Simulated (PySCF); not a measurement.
Sn(CF3)4, SMILES [C](F)(F)(F)[Sn]([C](F)(F)F)([C](F)(F)F)[C](F)(F)F (C4F12Sn), GFN2-xTB optimised geometry.

```
17

F     -0.26    -1.80     2.99
C     -1.11    -2.07     2.00
F     -2.32    -1.65     2.36
F     -1.16    -3.39     1.84
Sn    -0.39    -0.97     0.00
C     -1.12    -2.04    -2.01
F     -0.29    -3.02    -2.35
F     -2.34    -2.54    -1.88
F     -1.14    -1.16    -3.01
C      2.00    -0.97     0.00
F      2.48    -0.91    -1.24
F      2.49     0.07     0.68
F      2.46    -2.08     0.56
C     -1.28     1.24     0.00
F     -0.51     2.08    -0.68
F     -2.49     1.25    -0.56
F     -1.41     1.71     1.24
```

Density from B3LYP/def2-SVP, def2 effective core potentials past Kr (PySCF) at that geometry. The core electrons that the potentials of Sn replace are not part of the density.

Minimum of the electron density along straight lines between bonded atoms, close to the bond critical point (lines longer than 1.1 times the sum of covalent radii, or with two minima, are not listed):

| bond | length / Å | ρ at the minimum / e bohr⁻³ | ∇²ρ there / e bohr⁻⁵ | position (fraction from the first atom) |
|---|---|---|---|---|
| F1–C2 | 1.331 | 0.279 | -0.13 | 0.66 |
| C2–F3 | 1.330 | 0.280 | -0.13 | 0.34 |
| C2–F4 | 1.329 | 0.280 | -0.13 | 0.34 |
| C6–F7 | 1.330 | 0.280 | -0.13 | 0.34 |
| C6–F8 | 1.329 | 0.280 | -0.13 | 0.34 |
| C6–F9 | 1.331 | 0.279 | -0.13 | 0.34 |
| C10–F11 | 1.330 | 0.279 | -0.13 | 0.34 |
| C10–F12 | 1.330 | 0.280 | -0.13 | 0.34 |
| C10–F13 | 1.331 | 0.279 | -0.13 | 0.34 |
| C14–F15 | 1.330 | 0.280 | -0.13 | 0.34 |
| C14–F16 | 1.331 | 0.279 | -0.13 | 0.34 |
| C14–F17 | 1.330 | 0.279 | -0.13 | 0.34 |
